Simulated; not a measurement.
Results of a calculation; reference values are marked as such.
Species: K4+. Configuration: [Ne] 3s2 3p3 (the NIST ground configuration).

Code: a radial shooting solver on a logarithmic mesh with Libxc functionals. Model: scalar-relativistic Kohn-Sham, PBE, spin-polarised, spherical densities, point nucleus; open shells are filled with parallel spins first.

Energy parts (eV):
total: -16241.215
kinetic: 16342.776
electron-nucleus: -37747.389
Hartree: 6025.817
exchange-correlation: -862.419

Orbitals (lengths in bohr, moments of r in powers of bohr; <r^-3> diverges for s and p1/2):
orbital  occ.  eigenvalue (eV)     <r^2>  <r^-3>      <r>
1s up       1        -3588.474  0.008837       -  0.08105
1s down     1        -3587.561  0.008833       -  0.08103
2s up       1        -416.9290    0.1774       -   0.3868
2s down     1        -416.1059    0.1769       -   0.3865
2p up       3        -344.1335    0.1512   156.0   0.3493
2p down     3        -342.9625    0.1509   155.7   0.3492
3s up       1         -91.5508     1.551       -    1.166
3s down     1         -86.2090     1.579       -    1.174
3p up       3         -73.3834     1.762   19.53    1.234
3p down     0         -68.2413     1.819   19.31    1.251
3d up       0         -46.7326     2.237   1.583    1.372
3d down     0         -42.2993     2.406   1.554    1.416
4s up       0         -33.3546     7.966       -    2.665

The highest occupied level is 3p up at -73.383 eV. Summed over all electrons, <r^2> = 9.695 bohr^2, which gives a Langevin (diamagnetic) susceptibility term of -7.68 x 10^-6 cm^3/mol. For comparison, the ionisation energy in NIST's Atomic Spectra Database is 82.7 eV (semi-empirical). In exact Kohn-Sham theory the highest level is minus the ionisation energy, but local and semilocal functionals leave it too shallow, through self-interaction and a potential that decays too fast; potentials with the right tail come closer. The density falls to 0.001 e/bohr^3 at r = 2.71 bohr. Spin moment in Bohr magnetons: 3.

Run time: the calculation behind this took 0.1 s of wall time on one thread (processor not recorded).
